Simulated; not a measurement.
A geometry optimisation was started from the structure below. H8NSi3 (intended: SMILES [SiH2]N([SiH3])[SiH3]), positions of N2 and Si4 exchanged.

```xyz
12

Si    -1.5434     1.1589    -0.0618
N      1.4652     0.9337     0.1831
Si    -0.1827    -1.5447    -0.1755
Si    -0.0915     0.1889    -0.0492
H     -2.3645     0.8054    -1.2168
H     -2.2612     1.0445     1.2083
H      0.3598    -1.9496    -1.4713
H     -1.5949    -1.9021    -0.0682
H      0.5778    -2.1487     0.9174
H      1.9209     0.7322     1.5630
H      1.2853     2.3606    -0.0976
H      2.4293     0.3209    -0.7314
```
Charge 0, spin multiplicity 2.

Method: PBE0/def2-TZVP, unrestricted.

After 35 energy evaluations the energy has fallen by 316.2 kcal/mol and it rearranges. Against the start: Newly counted as bonds: N2–H10 (1.47 → 1.02 Å), N2–H11 (1.47 → 1.02 Å), N2–H12 (1.46 → 1.02 Å). The end point (C1): minimum.

Final geometry:
```xyz
12

Si    -1.6896     1.1690    -0.3410
N      1.4429     0.9774     0.3550
Si     0.0146    -1.8263    -0.1403
Si    -0.2274     0.1493     1.1500
H     -2.9815     0.4138    -0.3212
H     -2.0482     2.5856     0.0105
H      0.9240    -1.5819    -1.3108
H     -1.2839    -2.3260    -0.6722
H      0.6400    -2.9534     0.6140
H      2.2787     0.5956     0.7881
H      1.4391     1.9802     0.5167
H      1.4914     0.8166    -0.6485
```

Another start of this set ends 40.7 kcal/mol lower at this level (the intended structure, SMILES [SiH2]N([SiH3])[SiH3]; C1). At the end point <S²> = 0.77. Bonds are judged by distance (1.2 times the sum of covalent radii, 1.32 for bridging hydrogen, 1.5 where pieces are held stiffly; atoms across a flat four-ring of two O, N, S or halogen bridges, and doubly bridged s-block atoms, are not joined).
